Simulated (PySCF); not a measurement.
K, doublet.

Here is a job for PySCF.
```python
from pyscf import gto, scf, dft

mol = gto.M(
    atom='''
K     0.00000000    0.00000000    0.00000000
''',
    basis='def2-svpd',
    spin=1,
    verbose=4,
)

mf = dft.UKS(mol)
mf.xc = 'r2scan'
mf.kernel()
```

**Question.** What HOMO energy does PySCF with R2SCAN/def2-SVPD give?

**Answer.** -2.59 eV

**Question.** Give the total energy at the level R2SCAN/def2-SVPD.

**Answer.** -599.795554 Ha

**Question.** Estimate the <S^2> that R2SCAN/def2-SVPD returns for this input.

**Answer.** 0.750

**Question.** What number of basis functions does R2SCAN/def2-SVPD give?

**Answer.** 27

These values belong to the state on which the SCF converged, which isn't shown to be the lowest.
